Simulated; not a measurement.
One change: `BC(Cl)I` becomes `BC([SiH3])Cl`.

PBE0-D4/def2-TZVP geometries, multiplicity 1.

Elements past krypton have def2 core potentials.

```tsv
property	`BC(Cl)I`
LUMO energy (ωB97M-V/def2-TZVPP) / eV	-0.12
HOMO energy (ωB97M-V/def2-TZVPP) / eV	-10.08
size of the dipole moment (PBE/def2-TZVPP) / D	1.20
size of the dipole moment (ωB97M-V/def2-TZVPP) / D	1.14
LUMO energy (PBE/def2-TZVPP) / eV	-2.96
HOMO energy (PBE0/def2-TZVPP) / eV	-7.93
```

Problem. Give the same properties after the change, and the shifts. (Estimate.)

Solution. The program gave:
```
                                          property  `BC([SiH3])Cl`  shift
             LUMO energy (ωB97M-V/def2-TZVPP) / eV            0.12   0.24
             HOMO energy (ωB97M-V/def2-TZVPP) / eV          -10.28  -0.20
    size of the dipole moment (PBE/def2-TZVPP) / D            1.44   0.24
size of the dipole moment (ωB97M-V/def2-TZVPP) / D            1.52   0.38
                 LUMO energy (PBE/def2-TZVPP) / eV           -2.76   0.20
                HOMO energy (PBE0/def2-TZVPP) / eV           -8.04  -0.11
```

With PBE0 the HOMO falls by 0.11 eV and the LUMO rises by 0.28 eV, so the gap widens by about 0.39 eV. PBE moves the HOMO by 0.01 eV and ωB97M-V by -0.20 eV. The zero-point energy changes by 63.5 kJ/mol with +9 modes. Dipoles are sizes alone; their direction can turn.

Spin–orbit coupling is left out; it splits and shifts lone-pair levels of the heavy atoms by tenths of an eV.

Positive LUMOs are unbound, so they and the gaps depend on the basis.

Wall times of runs on species here (7 to 10 atoms): PBE0-D4/def2-TZVPP single point (2 runs), 4.1 to 7.5 s each; B97M-V/def2-TZVPP single point (2 runs), 15 to 19 s each; wB97M-V/def2-TZVPP single point (2 runs), 16 to 25 s each; PBE0-D4/def2-TZVP relaxation (2 runs), 38 to 69 s each; PBE0-D4/def2-TZVP vibrational analysis (2 runs), 2.5 to 4.4 min each. They ran on 2 threads of Arm Neoverse V1 or Intel Xeon Platinum 8259CL. The hosts were shared with other jobs. The program was a development build.
